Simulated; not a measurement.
Values are calculated unless marked as measured or tabulated.
Q: All-electron atom: Rg in [Rn] 5f13 6d10 7s1 7p1 (a chosen configuration; the ground configuration is not known). Code: a radial shooting solver on a logarithmic mesh with Libxc functionals. Model: non-relativistic Kohn-Sham, SCAN, spin-unpolarised, spherical densities, point nucleus; meta-GGA in the generalised Kohn-Sham scheme; relativity is left out, which matters for an element this heavy. Some entries of the table are withheld. Estimate them.

orbital  occ.  eigenvalue (eV)  <r^2> (bohr^2)
1s          2              (1)       0.0002472
2s          2        -26794.31        0.003741
2p          6        -26079.44        0.002735
3s          2        -7217.939         0.02191
3p          6        -6850.821         0.01982
3d         10        -6165.402         0.01477
4s          2        -2040.440         0.09207
4p          6        -1858.896         0.09085
4d         10        -1519.008         0.08649
4f         14        -1043.626         0.07379
5s          2              (2)          0.3501
5p          6        -423.4248          0.3686
5d         10        -279.2588             (3)
5f         13         -96.1232          0.5523
6s          2         -81.1894           1.545
6p          6         -54.9535           1.827
6d         10         -14.1506           3.195
7s          1          -5.8153           13.04
7p          1          -2.0467           23.93

A: 
(1) 1s eigenvalue (eV): -148481.5
(2) 5s eigenvalue (eV): -503.0794
(3) 5d <r^2> (bohr^2): 0.4148

The calculation behind this took 0.16 s of wall time on one thread (processor not recorded).
